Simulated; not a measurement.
Reactions of CH7BOSSi, SMILES `[SiH3]BOCS`.

Computed with an electronic-structure code on PBE0-D4/def2-TZVP structures; ΔE is electronic, products minus reactants. CBS: MP2 limit from def2 TZ/QZ plus the TZ coupled-cluster correction, frozen cores. This one scheme is used for every species. Functionals use def2-TZVPP. For Ga outer-core shells are correlated without core-valence functions, which leaves a few kJ/mol of doubt a bond. Scalar relativity is left out up to krypton. Each species was taken in one conformer, which may not be the lowest.

```json
{"reaction": "`[SiH3]BOCS` + H–F → `FB[SiH3]` + `OCS`", "CCSD(T)/CBS(def2) (kJ/mol)": "20"}
{"reaction": "`[SiH3]BOCS` + `[CH3][GaH2]` → `[SiH3][BH][GaH2]` + `COCS`", "CCSD(T)/CBS(def2) (kJ/mol)": "213"}
{"reaction": "`[SiH3]BOCS` + `[SiH3]S` → `[SiH3]BS[SiH3]` + `OCS`", "CCSD(T)/CBS(def2) (kJ/mol)": "?"}
{"reaction": "`[SiH3]BOCS` + `CN(C)C` → `CN(C)B[SiH3]` + `COCS`", "CCSD(T)/CBS(def2) (kJ/mol)": "-1"}
{"reaction": "`[SiH3]BOCS` + `CCB(C)F` → `CCB(C)[SiH3]` + `FBOCS`", "CCSD(T)/CBS(def2) (kJ/mol)": "7"}
{"reaction": "`[SiH3]BOCS` + `O=CC(F)(F)Cl` → `O=CC(F)(F)[SiH3]` + `SCOBCl`", "CCSD(T)/CBS(def2) (kJ/mol)": "?"}
{"reaction": "`[SiH3]BOCS` + `N[Si](N)(O)F` → `N[Si](N)(O)[SiH3]` + `FBOCS`", "CCSD(T)/CBS(def2) (kJ/mol)": "9"}
{"reaction": "`[SiH3]BOCS` + `N=CO` → `N=C(O)CS` + `OB[SiH3]`", "CCSD(T)/CBS(def2) (kJ/mol)": "-62"}
{"reaction": "`[SiH3]BOCS` + `OCF` → `OB[SiH3]` + `FCOCS`", "CCSD(T)/CBS(def2) (kJ/mol)": "?"}
{"reaction": "`[SiH3]BOCS` + CH₃NH₂ → `CNB[SiH3]` + `OCS`", "CCSD(T)/CBS(def2) (kJ/mol)": "-12"}
```

Question: Fill in the missing values. (Best estimate.)

Answer: The calculation gave: `[SiH3]BOCS` + `[SiH3]S` → `[SiH3]BS[SiH3]` + `OCS`: +49.2 kJ/mol; `[SiH3]BOCS` + `O=CC(F)(F)Cl` → `O=CC(F)(F)[SiH3]` + `SCOBCl`: -143.7 kJ/mol; `[SiH3]BOCS` + `OCF` → `OB[SiH3]` + `FCOCS`: +0.1 kJ/mol.

Largest T1 diagnostic: 0.015, for `[SiH3]BS[SiH3]`.

Wall times of runs on species here (2 to 16 atoms): PBE0-D4/def2-TZVPP single point (26 runs), 0.15 to 11 s each on 2 to 4 threads, plus one NVIDIA H100 GPU for one of the runs; CCSD(T)/def2-TZVPP single point (26 runs), 0.25 s to 10 min each on 2 to 4 threads, plus one NVIDIA H100 GPU for 2 of the runs. They ran on various AMD EPYC, Arm Neoverse and Intel Xeon processors (where recorded). Some hosts and some GPUs were shared, and the program was a development build.
